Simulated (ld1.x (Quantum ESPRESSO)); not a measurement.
Po (Z = 84): variants of one TM potential

Base potential:

* Element: Po (Z = 84)
* Generator: ld1.x (Quantum ESPRESSO) 7.5
* Type: norm-conserving Troullier–Martins (Kleinman–Bylander form)
* Functional: LDA (PZ)
* Relativity: non-relativistic
* Frozen core: [Xe] 4f14 5d10
* Valence charge: 6
* Reference configuration: 6s2 6p3.75 (charge +0.25)
* Partial waves: 6p (bound): rc 2.25 bohr; 6s (bound): rc 2.20 bohr
* Local potential: the s channel
* Core correction: a·sin(br)/r model core inside 1.45 bohr

Cutoffs, loose and tight: the cutoffs (Ry, on a coarse ladder) from which the occupation-weighted sum of valence levels, in a spherical-Bessel basis at the reference potential, stays within 10 and 1 mRy of its value at 400 Ry. They do not see the model core or the augmentation charge, which bear on the density cutoff. Test errors are all-electron minus pseudo excitation energies from the reference, over the configurations 6s2 6p4; 6s2 6p3; 6s2 6p2; 6s1 6p4; 6s2 6p1; 6s0 6p6; 6s2 6p0 (two spin-polarised tests are not counted in the largest error). A dash means not determined; rows that change the core or the reference have their own tests.

A true bound ghost makes a file unfit for plane-wave use even where its test errors are small: the radial tests pick states by their node count and pass the ghost by.

| change | outcome | cutoff, loose | cutoff, tight | bound ghosts | largest test error (meV) |
| --- | --- | --- | --- | --- | --- |
| base | generated | 21 Ry | 40 Ry | d | -184 |
| all radii but the core radius scaled by about 0.75 (s 1.64, p 1.68 bohr) | generated | 90 Ry | 140 Ry | p, d | -190 |
| all radii but the core radius scaled by about 1.04 (s 2.30, p 2.34 bohr) | generated | 21 Ry | 35 Ry | d | -174 |
| all radii but the core radius scaled by about 1.37 (s 3.00, p 3.08 bohr) | generated | 12 Ry | 21 Ry | d | -121 |

What comes out with this change to the base: all radii but the core radius scaled by about 1.18 (s 2.60, p 2.66 bohr)?

outcome: generated; cutoff, loose: 18 Ry; cutoff, tight: 30 Ry; bound ghosts: d; largest test error (meV): -152.

What comes out with this change to the base: all radii but the core radius scaled by about 0.85 (s 1.88, p 1.92 bohr)?

outcome: generated; cutoff, loose: 30 Ry; cutoff, tight: 70 Ry; bound ghosts: d; largest test error (meV): -207.

What comes out with this change to the base: all radii but the core radius scaled by about 1.27 (s 2.78, p 2.86 bohr)?

outcome: generated; cutoff, loose: 15 Ry; cutoff, tight: 25 Ry; bound ghosts: d; largest test error (meV): -135.

Reading the sweep of the scale of all radii but the core radius (base = 1) (base included, trends over the rows without a ghost): Bound ghosts are found at 0.75, 0.85, 1, 1.04, 1.18, 1.27, 1.37. Every judged row has one, so this setting neither creates nor removes them.

Run times: 7 timed runs behind this took 1.5 to 1.6 s of wall time each (median 1.6 s), on one thread (processor not recorded).
